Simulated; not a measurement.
Reactions of CH5FOSSi, SMILES `CO[SiH](F)S`.

Program: an electronic-structure code. Geometries: PBE0-D4/def2-TZVP. ΔE: electronic, gas phase. CBS: MP2 limit from def2 TZ/QZ plus the TZ coupled-cluster correction, frozen cores. This one scheme is used for every species. Elements past krypton have def2 core potentials. For Br, Se, Sn outer-core shells are correlated without core-valence functions, which leaves a few kJ/mol of doubt a bond. Scalar relativity is left out up to krypton. One conformer a species, not always the lowest.

Problem. Order these by ΔE at CCSD(T)/CBS, lowest first. (Estimate.)
A. `CO[SiH](F)S` + `N=C=O` → `CO[SiH](F)N=C=O` + H₂S
B. `CO[SiH](F)S` + `BCBO` → `CO[SiH](O)S` + `BCBF`
C. `CO[SiH](F)S` + `F[CH2][SnH2][Br]` → `FC[SiH](F)S` + `C[O][SnH2][Br]`
D. `CO[SiH](F)S` + CH₃NH₂ → `CN[SiH](F)OC` + H₂S
E. `CO[SiH](F)S` + CH₃SH → `CS[SiH](F)S` + CH₃OH
F. `CO[SiH](F)S` + `N#[C][Al]([Cl])[Cl]` → `CO[SiH](F)C#N` + `[SH][Al]([Cl])[Cl]`
G. `CO[SiH](F)S` + `B[Se][SiH2][SiH3]` → `CO[SiH]([SiH3])S` + `B[Se][SiH2]F`

Solution. A (-0.51 eV), F (-0.36 eV), D (-0.15 eV), G (+0.22 eV), B (+0.34 eV), E (+0.47 eV), C (+0.70 eV).

Largest T1 diagnostic: 0.018, for `N=C=O`.

Wall-clock times of runs on species here: PBE0-D4/def2-TZVP vibrational analysis (18 runs), 2.9 s to 10 min each. They ran on 2 to 4 threads of various AMD EPYC, Arm Neoverse and Intel Xeon processors (where recorded), plus one NVIDIA H100 GPU for one of the runs. Some shared hosts and GPUs; development build.
